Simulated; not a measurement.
Reactions of C5H14FGeN (`[CH3][GeH]([F])[NH]C(C)(C)C`).

Isolated molecules relaxed with PBE0-D4/def2-TZVP; ΔE leaves out vibrations. CCSD(T)/CBS is the MP2 limit (def2-TZVPP, def2-QZVPP) plus CCSD(T) − MP2 in def2-TZVPP, frozen cores. This one scheme is used for every species, atoms too. Open shells (•) are unrestricted, without spin–orbit coupling. Spin–orbit coupling would lower the free atoms: a little for C, F; clearly for Ge. For Br, Ge outer-core shells are correlated without core-valence functions, so the limit isn't a true one: a few kJ/mol of doubt a bond, and 10 to 20 or more in all where bonds break to atoms. Scalar relativity is left out up to krypton. Each species was taken in one conformer, which may not be the lowest.

| reaction | MP2/CBS(def2) (kJ/mol) |
| --- | --- |
| `[CH3][GeH]([F])[NH]C(C)(C)C` + `C=O` → `[CH3][GeH]([F])[CH]=O` + `CC(C)(C)N` | 56 |
| `[CH3][GeH]([F])[NH]C(C)(C)C` + H₂O → `[CH3][GeH]([OH])[F]` + `CC(C)(C)N` | -14 |
| `[CH3][GeH]([F])[NH]C(C)(C)C` → 5 C• + F• + Ge• + 14 H• + N• | 8494 |
| `[CH3][GeH]([F])[NH]C(C)(C)C` + CH₃OH → `C[O][GeH]([CH3])[NH]C(C)(C)C` + H–F | 32 |
| `[CH3][GeH]([F])[NH]C(C)(C)C` + `BN` → `[BH2][GeH]([CH3])[F]` + `CC(C)(C)NN` | 366 |
| `[CH3][GeH]([F])[NH]C(C)(C)C` + `CCO` → `CC[O][GeH]([CH3])[F]` + `CC(C)(C)N` | -22 |
| `[CH3][GeH]([F])[NH]C(C)(C)C` + `O=CO` → `CC(C)(C)OC=O` + `[CH3][GeH]([NH2])[F]` | 5 |
| `[CH3][GeH]([F])[NH]C(C)(C)C` + `F[SiH3]` → `[CH3][GeH]([F])[SiH2]F` + `CC(C)(C)N` | 38 |
| `[CH3][GeH]([F])[NH]C(C)(C)C` + HBr → `[CH3][GeH]([F])[Br]` + `CC(C)(C)N` | -63 |
| `[CH3][GeH]([F])[NH]C(C)(C)C` → `[CH3][Ge][F]` + `CC(C)(C)N` | 148 |

Problem. Give the CCSD(T)/CBS values in the same order. (Estimate.)

Solution. Computed: 51, -17, 8405, 36, 351, -23, 1, 31, -61, 135 kJ/mol.

Largest T1 diagnostic: 0.016, for `O=CO`.

Wall times of runs on species here (2 to 26 atoms): PBE0-D4/def2-TZVPP single point (22 runs), 0.15 to 6.5 s each on 2 to 6 threads, plus one NVIDIA H100 GPU for 4 of the runs; PBE0-D4/def2-TZVP vibrational analysis (14 runs), 0.8 s to 5.1 min each on 2 to 4 threads. They ran on various AMD EPYC and Arm Neoverse processors (where recorded). Some hosts and some GPUs were shared, and the program was a development build.
